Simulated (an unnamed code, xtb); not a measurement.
One start, two levels: tellurium hexafluoride (intended: SMILES F[Te](F)(F)(F)(F)F), positions of Te2 and F5 exchanged.

```xyz
7

F      1.1506     0.0729    -1.4871
Te    -0.5134    -1.7376    -0.5023
F     -1.3764     0.7470    -1.0480
F      1.3914    -0.7117     1.0470
F     -0.0019    -0.0017     0.0008
F      0.5289     1.7256     0.5286
F     -1.1791    -0.0946     1.4612
```
Charge 0, spin multiplicity 1.

With GFN2-xTB (xtb) the first stationary point (saddle of order 2, 25i, 25i cm⁻¹; C4v, probably held by the symmetry of the start) lies 11.86 eV below the start; after following the imaginary mode down by a further 0.016 eV, it ends as a complex of F4Te + F2 (closest contact F3···F5 2.6 Å), SMILES FF.F[Te](F)(F)F; point group Cs.

Q: What does PBE0/def2-TZVP with def2 ECPs, restricted in the unnamed code give from the same start?

A: The same connectivity: the first stationary point (very flat minimum (lowest mode 4 cm⁻¹; its symmetry is not resolved)) lies 18.51 eV below the start; it ends as a complex of F4Te + F2 (closest contact F4···F5 3.1 Å), SMILES FF.F[Te](F)(F)F.
Distances (Å): F1–Te2 1.910, Te2–F3 1.845, Te2–F4 1.846, Te2–F7 1.910, F5–F6 1.376; angles (°): F1–Te2–F3 84.7, F1–Te2–F4 84.6, F1–Te2–F7 163.2, F3–Te2–F4 101.0, F3–Te2–F7 84.7, F4–Te2–F7 84.6; closest contact between the pieces: F4···F5 3.07. GFN2-xTB: At the end point: Distances between the pieces and their soft modes are only loosely converged.
PBE0: Another start of this set ends 4.39 eV lower at this level (the intended structure, SMILES F[Te](F)(F)(F)(F)F; Oh).
PBE0: Distances between the pieces and their soft modes are only loosely converged. Bonds are judged by distance (1.2 times the sum of covalent radii, 1.32 for bridging hydrogen, 1.5 where pieces are held stiffly; atoms across a flat four-ring of two O, N, S or halogen bridges, and doubly bridged s-block atoms, are not joined).
